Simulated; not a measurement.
Kinetic energies: the exact non-interacting value of the Kohn-Sham orbitals and orbital-free approximations, as 100 (|E| - |E exact|)/|E exact|, negative where the magnitude is too small. Species: Tc [Kr] 4d5 5s2; Sb [Kr] 4d10 5s2 5p3. All-electron calculation, non-relativistic Kohn-Sham, LDA (Slater exchange, Perdew-Wang correlation), spin-polarised, spherical densities, point nucleus. Program: a radial shooting solver on a logarithmic mesh with Libxc functionals. Every spin shell is full or empty, so the densities are truly spherical. Functionals are evaluated on that one density, not self-consistently.

functional	Tc	Sb
exact (hartree)	4199.49	6306.91
Thomas-Fermi	-5.53	-5.26
von Weizsacker	-56.35	-58.76
TF + vW	+38.12	+35.98
TF + vW/9	-0.68	-0.68
TF + vW/5	+3.20	+2.99
LC94	+0.07	+0.07
APBEK	+0.13	+0.12
revAPBEK	+0.33	+0.29
Perdew 92	-0.68	-0.67
Thakkar	-0.52	-0.58
Pearson	-0.96	-0.91
LKT	+20.32	+19.01
PG1	+16.00	+14.92
DePristo-Kress	-0.07	-0.10
Ernzerhof	-0.38	-0.41

Time and hardware: of two timed runs behind this, the shorter took 0.29 s of wall time and the longer 0.32 s, on one thread (processor not recorded).
